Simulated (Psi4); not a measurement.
HgI$_{2}$, charge -1, sextet, geometry from GFN2-xTB of the parent state (such geometries of metal compounds can be far from the true shape) (a state made from the parent by changing its charge; the spin is typed, not shown lowest) (core potentials on Hg, I) (a gas-phase anion, which may not be bound at this level).

Input for Psi4:
```
memory 2 GB

molecule mol {
-1 6
Hg    0.695869    0.433146    0.404370
I    -0.845178    1.799579   -2.032322
I    -0.205191   -2.453384    1.421951
}

set {
  basis def2-sv(p)
  reference uks
}

energy('pbe0')
print_variables()
```

### Question
Estimate the <S^2> that PBE0/def2-SV(P) (Psi4) returns for this input.

### Answer
8.757

### Question
What is the computed nuclear repulsion energy (PBE0/def2-SV(P))?

### Answer
225.8155 Eh

### Question
Predict the number of basis functions from PBE0/def2-SV(P).

### Answer
77

A gas-phase anion may not be bound at this level; its values then depend on the basis.

These values belong to the state on which the SCF converged, which isn't shown to be the lowest.
